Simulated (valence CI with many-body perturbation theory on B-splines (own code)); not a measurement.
**Lv LXVII: magnetic and hyperfine properties of the levels**

Calculated by configuration interaction combined with many-body perturbation theory (CI+MBPT): four valence electrons over a frozen Dirac-Fock core [Kr] 4d10, radial functions for each j: 8 s, 8 p, 9 d, 9 f, 6 g, 3 h, 2 i, with the one-electron correlation potential Σ1 (screened to all orders), the two-electron term Σ2, the three-electron term Σ3, Breit, model QED; selected single and double excitations, second order for the rest (own B-spline code, finite nucleus).

No measured spectrum was set against this ion. As an estimate, large intervals hold to a few tenths of a per cent, small ones and those within an open d or f shell to about a per cent. Only levels of the ground parity were solved; by the run's estimate the other parity begins above the list, which can be wrong where configurations are misplaced. The start configuration was taken from a lighter ion of the sequence.

A/g_I is the dipole constant over the nuclear g factor μ/I (μ in nuclear magnetons, uniformly magnetised nucleus), B/Q the quadrupole constant per barn. Both hold the static response of the core; the bare values leave it out. Large factors of s and p1/2 electrons are usually good to 5 to 10 %; those of open d and f shells near neutrality can be off by tens of per cent, and small factors of p3/2, d and f electrons come from cancelling terms and can be off by a factor of two or in sign, in half-filled shells by more. B is blank for J = 1/2, where it vanishes, and for nearly pure S terms. Energies count from the lowest level. Levels with J = 0 are left out.

Levels are named by their leading jj configuration (3d3/2^4 stands for four electrons in 3d with j = 3/2), which in mixed levels can hold well under half, so a name can repeat and another be missing. Letters in brackets count levels of one name in rising energy.

```csv
Level,E (eV),g,A/g_I (MHz),A/g_I bare,B/Q (MHz/b),B/Q bare
(4f5/2^4) J=4,0.00,0.803,34300,33800,-29700,-26500
(4f5/2^4) J=2,7.69,0.845,33200,33400,23600,21000
(4f5/2^3 4f7/2) J=5 [a],48.09,0.950,26100,26700,-20600,-18400
(4f5/2^3 4f7/2) J=4 [a],52.24,0.935,27700,28400,-25800,-22600
(4f5/2^3 4f7/2) J=1 [a],54.47,0.290,65100,61800,5330,4620
(4f5/2^3 4f7/2) J=6 [a],55.33,0.956,26200,26900,754,424
(4f5/2^3 4f7/2) J=7,55.98,0.969,25700,26600,20700,17800
(4f5/2^3 4f7/2) J=8,56.42,0.980,25300,26300,41300,35500
(4f5/2^3 4f7/2) J=3 [a],56.49,0.926,28400,29100,-26200,-22900
(4f5/2^3 4f7/2) J=2 [a],57.10,0.789,35800,35400,-11000,-9360
(4f5/2^3 4f7/2) J=3 [b],58.25,1.073,19300,20700,29400,25800
(4f5/2^3 4f7/2) J=2 [b],60.41,1.250,10200,13000,-12200,-11400
(4f5/2^3 4f7/2) J=5 [b],63.19,1.029,22200,23500,7210,5490
(4f5/2^3 4f7/2) J=4 [b],67.89,1.088,18800,20500,35900,31000
(4f5/2^3 4f7/2) J=1 [b],71.95,1.489,-6040,-2410,9400,8110
(4f5/2^3 4f7/2) J=6 [b],75.80,1.024,22700,24100,43000,37100
(4f5/2^3 4f7/2) J=4 [c],76.28,1.045,21400,22800,15200,13100
(4f5/2^3 4f7/2) J=3 [c],80.84,1.103,17700,19400,7810,6530
(4f5/2^3 4f7/2) J=5 [c],81.01,1.056,21300,22900,68800,60400
(4f5/2^3 4f7/2) J=2 [c],81.22,1.201,11400,13500,32100,28300
(4f5/2^2 4f7/2^2) J=6 [a],100.07,1.025,21600,22600,-11900,-10700
(4f5/2^2 4f7/2^2) J=7 [a],104.35,1.039,21400,22700,4260,3340
(4f5/2^2 4f7/2^2) J=8 [a],105.84,1.046,21300,22600,20700,17400
(4f5/2^2 4f7/2^2) J=5 [a],106.98,1.080,18600,20000,-10900,-10100
(4f5/2^2 4f7/2^2) J=4 [a],107.00,0.990,24700,25700,-25000,-21600
(4f5/2^2 4f7/2^2) J=2 [a],108.34,0.979,24800,25700,3840,3080
(4f5/2^2 4f7/2^2) J=3 [a],108.94,0.963,25600,26300,-18800,-16500
(4f5/2^2 4f7/2^2) J=1 [a],110.53,0.997,24300,25500,-3470,-3180
(4f5/2^2 4f7/2^2) J=9,110.54,1.025,22300,23500,57700,50300
(4f5/2^2 4f7/2^2) J=2 [b],110.83,1.325,4220,7060,4560,3980
(4f5/2^2 4f7/2^2) J=8 [b],111.56,1.006,23300,24300,30800,27300
(4f5/2^2 4f7/2^2) J=4 [b],112.32,1.202,11400,13500,9150,7280
(4f5/2^2 4f7/2^2) J=6 [b],113.62,1.019,22700,23800,-20.4,-27.3
(4f5/2^2 4f7/2^2) J=4 [c],113.96,1.099,16800,18100,19400,17100
(4f5/2^2 4f7/2^2) J=5 [b],113.97,1.020,23100,24400,-7230,-6340
(4f5/2^2 4f7/2^2) J=2 [c],114.15,0.719,40800,40300,1990,2210
(4f5/2^2 4f7/2^2) J=7 [b],115.19,1.023,22800,24100,19100,16700
(4f5/2^2 4f7/2^2) J=3 [b],115.26,1.161,13500,15200,13600,11900
```

Time and hardware: a run of the calculation behind this took 4.7 min of wall time on one thread of Intel Xeon Platinum 8375C (Ice Lake). The host was shared, so the time is rough.
